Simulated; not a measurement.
**Molecular dynamics of Cl3H6NSiSn**

input.yaml

```yaml
crystal:
  periodic: [false, false, false]
  atoms:
    - { symbol: Sn, position_ang: [-0.481133, -0.026029, -0.136592] }
    - { symbol: H, position_ang: [-0.238311, -1.336463, 1.437609] }
    - { symbol: Cl, position_ang: [1.576351, 0.884725, 0.452896] }
    - { symbol: Cl, position_ang: [-1.303596, 1.692679, -1.522448] }
    - { symbol: Cl, position_ang: [-0.527776, -1.844119, -1.586459] }
    - { symbol: "N", position_ang: [-2.075369, -0.030375, 1.293145] }
    - { symbol: H, position_ang: [-2.857048, -0.560037, 0.926126] }
    - { symbol: Si, position_ang: [-2.603942, 1.356152, 2.281841] }
    - { symbol: H, position_ang: [-3.341338, 0.841347, 3.453823] }
    - { symbol: H, position_ang: [-1.373909, 2.05517, 2.701459] }
    - { symbol: H, position_ang: [-3.47383, 2.257178, 1.501945] }
    - { symbol: H, position_ang: [-1.132499, -0.890129, 1.672856] }
basis:
  gaussian: { orbitals: def2-SVP }
hamiltonian:
  xc: hf
md:
  timestep: 0.5
  n_steps: 200
  ensemble: nve
  temperature: 300.0
  initial_velocities: maxwell_boltzmann
  seed: 5539
```

Run as:

```bash
$ dft run input.yaml --threads 4 --pin off --max-ram 5120MiB --backend cpu --events-out ev --progress --plain --runs-dir out
```

It starts at the highest image of a converged band. Of that band: Neighbouring images differ by up to 2.4 eV, so the band resolves the path poorly. A vibrational analysis at the climbing image gives one clearly imaginary mode, 2063i cm⁻¹: a first-order saddle point.

Output, in part (one step line in 4, the closing report, with atoms numbered from 0):

```
md step     0: t =     0.00 fs  T =   300.0 K  F+E_penalty+E_count = -52741.37239664 eV  E_kin = 0.387780 eV  conserved = -52740.98461664 eV  (37 SCF iters)
md step     4: t =     2.00 fs  T =   264.8 K  F+E_penalty+E_count = -52741.32609351 eV  E_kin = 0.342304 eV  conserved = -52740.98378930 eV  (37 SCF iters)
md step     8: t =     4.00 fs  T =   289.0 K  F+E_penalty+E_count = -52741.35646824 eV  E_kin = 0.373588 eV  conserved = -52740.98287993 eV  (37 SCF iters)
md step    12: t =     6.00 fs  T =   543.3 K  F+E_penalty+E_count = -52741.68668802 eV  E_kin = 0.702301 eV  conserved = -52740.98438664 eV  (34 SCF iters)
md step    16: t =     8.00 fs  T =   634.0 K  F+E_penalty+E_count = -52741.81072992 eV  E_kin = 0.819533 eV  conserved = -52740.99119675 eV  (34 SCF iters)
md step    20: t =    10.00 fs  T =   751.6 K  F+E_penalty+E_count = -52741.96250410 eV  E_kin = 0.971574 eV  conserved = -52740.99093043 eV  (36 SCF iters)
md step    24: t =    12.00 fs  T =   808.1 K  F+E_penalty+E_count = -52742.03154705 eV  E_kin = 1.044513 eV  conserved = -52740.98703384 eV  (34 SCF iters)
md step    28: t =    14.00 fs  T =   508.3 K  F+E_penalty+E_count = -52741.63945566 eV  E_kin = 0.656984 eV  conserved = -52740.98247138 eV  (35 SCF iters)
md step    32: t =    16.00 fs  T =   731.0 K  F+E_penalty+E_count = -52741.93378712 eV  E_kin = 0.944879 eV  conserved = -52740.98890837 eV  (34 SCF iters)
md step    36: t =    18.00 fs  T =   529.1 K  F+E_penalty+E_count = -52741.66463176 eV  E_kin = 0.683893 eV  conserved = -52740.98073921 eV  (34 SCF iters)
md step    40: t =    20.00 fs  T =   903.3 K  F+E_penalty+E_count = -52742.16367801 eV  E_kin = 1.167637 eV  conserved = -52740.99604142 eV  (34 SCF iters)
md step    44: t =    22.00 fs  T =   694.8 K  F+E_penalty+E_count = -52741.88177445 eV  E_kin = 0.898040 eV  conserved = -52740.98373486 eV  (35 SCF iters)
md step    48: t =    24.00 fs  T =   672.5 K  F+E_penalty+E_count = -52741.85141371 eV  E_kin = 0.869305 eV  conserved = -52740.98210848 eV  (35 SCF iters)
md step    52: t =    26.00 fs  T =  1106.7 K  F+E_penalty+E_count = -52742.42504107 eV  E_kin = 1.430500 eV  conserved = -52740.99454062 eV  (34 SCF iters)
md step    56: t =    28.00 fs  T =   963.0 K  F+E_penalty+E_count = -52742.22296173 eV  E_kin = 1.244741 eV  conserved = -52740.97822072 eV  (35 SCF iters)
md step    60: t =    30.00 fs  T =  1360.7 K  F+E_penalty+E_count = -52742.75035241 eV  E_kin = 1.758905 eV  conserved = -52740.99144785 eV  (34 SCF iters)
md step    64: t =    32.00 fs  T =  1064.8 K  F+E_penalty+E_count = -52742.35925382 eV  E_kin = 1.376420 eV  conserved = -52740.98283407 eV  (35 SCF iters)
md step    68: t =    34.00 fs  T =  1214.1 K  F+E_penalty+E_count = -52742.55517913 eV  E_kin = 1.569293 eV  conserved = -52740.98588607 eV  (35 SCF iters)
md step    72: t =    36.00 fs  T =  1190.3 K  F+E_penalty+E_count = -52742.52837815 eV  E_kin = 1.538596 eV  conserved = -52740.98978188 eV  (34 SCF iters)
md step    76: t =    38.00 fs  T =  1271.8 K  F+E_penalty+E_count = -52742.63730895 eV  E_kin = 1.643890 eV  conserved = -52740.99341852 eV  (37 SCF iters)
md step    80: t =    40.00 fs  T =  1235.0 K  F+E_penalty+E_count = -52742.58194719 eV  E_kin = 1.596349 eV  conserved = -52740.98559840 eV  (36 SCF iters)
md step    84: t =    42.00 fs  T =  1125.6 K  F+E_penalty+E_count = -52742.43732694 eV  E_kin = 1.455001 eV  conserved = -52740.98232600 eV  (39 SCF iters)
md step    88: t =    44.00 fs  T =  1478.3 K  F+E_penalty+E_count = -52742.90392204 eV  E_kin = 1.910878 eV  conserved = -52740.99304364 eV  (36 SCF iters)
md step    92: t =    46.00 fs  T =  1190.9 K  F+E_penalty+E_count = -52742.51698623 eV  E_kin = 1.539337 eV  conserved = -52740.97764896 eV  (37 SCF iters)
md step    96: t =    48.00 fs  T =  1463.6 K  F+E_penalty+E_count = -52742.88431641 eV  E_kin = 1.891845 eV  conserved = -52740.99247116 eV  (36 SCF iters)
md step   100: t =    50.00 fs  T =  1098.1 K  F+E_penalty+E_count = -52742.40281988 eV  E_kin = 1.419466 eV  conserved = -52740.98335383 eV  (38 SCF iters)
md step   104: t =    52.00 fs  T =  1076.0 K  F+E_penalty+E_count = -52742.37407200 eV  E_kin = 1.390826 eV  conserved = -52740.98324558 eV  (38 SCF iters)
md step   108: t =    54.00 fs  T =  1273.8 K  F+E_penalty+E_count = -52742.64097773 eV  E_kin = 1.646547 eV  conserved = -52740.99443050 eV  (36 SCF iters)
md step   112: t =    56.00 fs  T =  1071.9 K  F+E_penalty+E_count = -52742.36987697 eV  E_kin = 1.385519 eV  conserved = -52740.98435785 eV  (38 SCF iters)
md step   116: t =    58.00 fs  T =  1220.7 K  F+E_penalty+E_count = -52742.56693776 eV  E_kin = 1.577897 eV  conserved = -52740.98904117 eV  (36 SCF iters)
md step   120: t =    60.00 fs  T =   939.9 K  F+E_penalty+E_count = -52742.19639998 eV  E_kin = 1.214926 eV  conserved = -52740.98147378 eV  (38 SCF iters)
md step   124: t =    62.00 fs  T =  1275.7 K  F+E_penalty+E_count = -52742.63810604 eV  E_kin = 1.648997 eV  conserved = -52740.98910866 eV  (38 SCF iters)
md step   128: t =    64.00 fs  T =  1144.3 K  F+E_penalty+E_count = -52742.46245104 eV  E_kin = 1.479129 eV  conserved = -52740.98332225 eV  (40 SCF iters)
md step   132: t =    66.00 fs  T =  1307.7 K  F+E_penalty+E_count = -52742.68265588 eV  E_kin = 1.690348 eV  conserved = -52740.99230757 eV  (36 SCF iters)
md step   136: t =    68.00 fs  T =  1190.3 K  F+E_penalty+E_count = -52742.52382046 eV  E_kin = 1.538574 eV  conserved = -52740.98524664 eV  (37 SCF iters)
md step   140: t =    70.00 fs  T =  1132.8 K  F+E_penalty+E_count = -52742.44708192 eV  E_kin = 1.464208 eV  conserved = -52740.98287377 eV  (38 SCF iters)
md step   144: t =    72.00 fs  T =  1395.8 K  F+E_penalty+E_count = -52742.79906952 eV  E_kin = 1.804162 eV  conserved = -52740.99490786 eV  (37 SCF iters)
md step   148: t =    74.00 fs  T =  1101.7 K  F+E_penalty+E_count = -52742.40483108 eV  E_kin = 1.424116 eV  conserved = -52740.98071509 eV  (36 SCF iters)
md step   152: t =    76.00 fs  T =  1389.4 K  F+E_penalty+E_count = -52742.78720272 eV  E_kin = 1.795948 eV  conserved = -52740.99125440 eV  (37 SCF iters)
md step   156: t =    78.00 fs  T =  1116.4 K  F+E_penalty+E_count = -52742.42554828 eV  E_kin = 1.443103 eV  conserved = -52740.98244507 eV  (37 SCF iters)
md step   160: t =    80.00 fs  T =  1306.2 K  F+E_penalty+E_count = -52742.67575657 eV  E_kin = 1.688335 eV  conserved = -52740.98742176 eV  (37 SCF iters)
md step   164: t =    82.00 fs  T =  1227.2 K  F+E_penalty+E_count = -52742.57270262 eV  E_kin = 1.586338 eV  conserved = -52740.98636416 eV  (37 SCF iters)
md step   168: t =    84.00 fs  T =  1330.9 K  F+E_penalty+E_count = -52742.71143070 eV  E_kin = 1.720309 eV  conserved = -52740.99112176 eV  (38 SCF iters)
md step   172: t =    86.00 fs  T =  1260.4 K  F+E_penalty+E_count = -52742.61595673 eV  E_kin = 1.629216 eV  conserved = -52740.98674032 eV  (38 SCF iters)
md step   176: t =    88.00 fs  T =  1055.8 K  F+E_penalty+E_count = -52742.34610469 eV  E_kin = 1.364666 eV  conserved = -52740.98143821 eV  (39 SCF iters)
md step   180: t =    90.00 fs  T =  1413.4 K  F+E_penalty+E_count = -52742.82176791 eV  E_kin = 1.827022 eV  conserved = -52740.99474640 eV  (38 SCF iters)
md step   184: t =    92.00 fs  T =  1116.1 K  F+E_penalty+E_count = -52742.42156036 eV  E_kin = 1.442700 eV  conserved = -52740.97886031 eV  (38 SCF iters)
md step   188: t =    94.00 fs  T =  1404.6 K  F+E_penalty+E_count = -52742.80865547 eV  E_kin = 1.815559 eV  conserved = -52740.99309691 eV  (38 SCF iters)
md step   192: t =    96.00 fs  T =  1050.6 K  F+E_penalty+E_count = -52742.33968811 eV  E_kin = 1.358034 eV  conserved = -52740.98165460 eV  (39 SCF iters)
md step   196: t =    98.00 fs  T =  1253.1 K  F+E_penalty+E_count = -52742.60693772 eV  E_kin = 1.619816 eV  conserved = -52740.98712205 eV  (38 SCF iters)
md step   200: t =   100.00 fs  T =  1227.5 K  F+E_penalty+E_count = -52742.57472611 eV  E_kin = 1.586677 eV  conserved = -52740.98804920 eV  (37 SCF iters)
Total energy: -52742.57472611 eV, -1938.2538709832 hartree
Atom 0 at    -0.099015    -0.249021    -0.166831 Å, force    -1.061369     0.096264     0.497042 eV/Å
Atom 1 at    -0.315517    -0.804689     1.376087 Å, force    -0.184462    -0.575742     0.292586 eV/Å
Atom 2 at     1.595320     1.219554     0.149795 Å, force     1.863128     0.399925    -0.110944 eV/Å
Atom 3 at    -1.458347     1.392404    -1.002097 Å, force    -1.082992     1.156175    -0.348875 eV/Å
Atom 4 at    -0.699203    -1.634005    -1.886866 Å, force     0.599975    -1.073780    -0.507371 eV/Å
Atom 5 at    -3.465624     0.340761     1.427951 Å, force     4.977211     3.533433     0.194363 eV/Å
Atom 6 at    -3.443914     0.727208     0.531818 Å, force    -0.107746     0.038885    -1.767785 eV/Å
Atom 7 at    -2.991281     1.672749     2.449660 Å, force    -0.307868    -0.057656     0.167485 eV/Å
Atom 8 at    -4.067546     2.178511     3.315230 Å, force    -0.196324    -0.168019     0.361501 eV/Å
Atom 9 at    -1.834958     1.246758     3.234329 Å, force     0.313771     0.052166     0.422558 eV/Å
Atom 10 at    -2.615864     2.854172     1.647396 Å, force     0.121136    -0.153880    -0.216396 eV/Å
Atom 11 at    -4.225439    -0.156606     1.525669 Å, force    -4.934461    -3.247771     1.015837 eV/Å
Dipole moment:    -0.068283    -0.477874     0.266507 e Å
```

The run went to its last step. The conserved energy stayed within 0.96 meV per atom of its start (net change -0.29 meV per atom), so the integration is sound. The kinetic energy rose, since the run started high on the potential surface and went downhill. It ends in pieces (Cl3HSn + H5NSi), so much of that is their flight and rotation, not heat. A run of 0.1 ps of so small a system gives no equilibrium averages. The orbitals stay closed-shell, which can raise the energy where a bond breaks towards radicals; this wasn't checked here.

Between its relaxed ends the band would form Sn1–N6, H2–H12 and break Sn1–H2, N6–H12. These pairs go: Sn1–N6 2.14 → 3.77 Å, H2–H12 1.03 → 3.97 Å, Sn1–H2 2.06 → 1.65 Å, N6–H12 1.33 → 0.91 Å. In the last frame they stand as before the step (other bonds may differ from the relaxed reactants and products). Also parted: Sn1–H12 2.11 → 4.46 Å. It ends as Cl3HSn + H5NSi. Pairs count as bonded within 1.25 times the sum of covalent radii (0.12 Å more for H–H).

Last frame:

```xyz
12
Properties=species:S:1:pos:R:3
Sn -0.099 -0.249 -0.167
H -0.316 -0.805 1.376
Cl 1.595 1.220 0.150
Cl -1.458 1.392 -1.002
Cl -0.699 -1.634 -1.887
N -3.466 0.341 1.428
H -3.444 0.727 0.532
Si -2.991 1.673 2.450
H -4.067 2.179 3.315
H -1.835 1.247 3.234
H -2.616 2.854 1.647
H -4.225 -0.157 1.526
```

Run time: 6.5 min on 4 threads of Arm Neoverse V2 (shared host), peak memory 0.47 GiB.
